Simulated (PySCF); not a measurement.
All values below come from B3LYP-D3(BJ)/def2-SVP in PySCF 2.14.0. All species are isolated molecules in the gas phase. B3LYP has the VWN-RPA correlation part, as in Gaussian. 

Reference species: C10H16 with the pieces (SMILES) C1C2CC3CC1CC(C2)C3 (neutral, multiplicity 1).

```yaml
HOMO: -7.62 eV
HOMO–LUMO gap: 8.62 eV
```

Changed species: C4H16Si6 with the pieces (SMILES) [SiH2]1C2[SiH2]C3[SiH2]C1[SiH2]C([SiH2]2)[SiH2]3.

**Question.** Give the shifts of the HOMO and HOMO–LUMO gap.

**Answer.** the HOMO drops by 0.37 eV, to -7.99 eV; the HOMO–LUMO gap decreases by 0.65 eV, to 7.97 eV.
